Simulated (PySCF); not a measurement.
Series: butyltin and kin on the adamantane-like cage (RSn)4O6. All species are isolated molecules in the gas phase. Each species was relaxed from one start; no search for lower structures was made at this level. In the def2 sets, heavy atoms carry core potentials.

The HOMO–LUMO gap from two functionals at the same geometries (PBE0-D3(BJ)/def2-SVP), both in PySCF: PBE-D3(BJ)/def2-SVP and ωB97X-D3(BJ)/def2-SVP. 

```tsv
species	ωB97X-D3(BJ)/def2-SVP (eV)
R = H ((HSn)4O6)	11.06
R = CH3 ((CH3Sn)4O6)	10.87
R = CH2=CH ((CH2=CHSn)4O6)	10.85
```

**Question.** What does PBE-D3(BJ)/def2-SVP give for each?

**Answer.** 
- R = H ((HSn)4O6): 3.91
- R = CH3 ((CH3Sn)4O6): 3.85
- R = CH2=CH ((CH2=CHSn)4O6): 3.81
Over these rows, drawn at random from the members with no instability flagged (it was tested for open shells, ions and some series alone), PBE minus ωB97X-D3(BJ): mean -7.07 eV, from -7.15 eV to -7.02 eV.
